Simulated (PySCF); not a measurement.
PySCF was given this input:
```python
from pyscf import gto, scf, dft

mol = gto.M(
    atom='''
Cl    2.23640000    0.15700000   -1.77530000
Si    1.55660000    0.37630000    0.08960000
Cl    2.60640000   -0.68730000    1.41080000
Cl    1.41240000    2.30080000    0.60510000
O     0.06070000   -0.26030000    0.12470000
Si   -1.54590000   -0.42240000   -0.06750000
Cl   -2.02330000    0.31910000   -1.85990000
Cl   -2.41290000    0.59980000    1.41280000
Cl   -1.89040000   -2.38310000    0.05970000
''',
    basis='sto-3g',
    spin=2,
    verbose=4,
)

mf = dft.UKS(mol)
mf.xc = 'b3lyp'
mf = mf.density_fit(auxbasis='def2-universal-jkfit')
mf.kernel()
```

Problem. What does this run give for the number of basis functions, nuclear repulsion energy, Mulliken (on the basis functions themselves) charges in atom order, <S^2>, HOMO energy, total energy?

Solution. 
```json
{
  "number_of_basis_functions": "77",
  "nuclear_repulsion_energy": "1362.1554 Eh",
  "Mulliken (on the basis functions themselves) charges in atom order": "Cl1 -0.26, Si2 0.97, Cl3 -0.29, Cl4 -0.28, O5 -0.30, Si6 0.97, Cl7 -0.28, Cl8 -0.26, Cl9 -0.29",
  "<S^2>": "2.003",
  "HOMO energy": "-0.45 eV",
  "total_energy": "-3377.6172 Eh"
}
```

With `spin=2` this is a triplet of hexachlorodisiloxane, an excited state: the molecule's ground state is a closed-shell singlet. The HOMO is the highest occupied spin-up level, which the singlet leaves empty. The SCF solution isn't shown to be the lowest triplet.
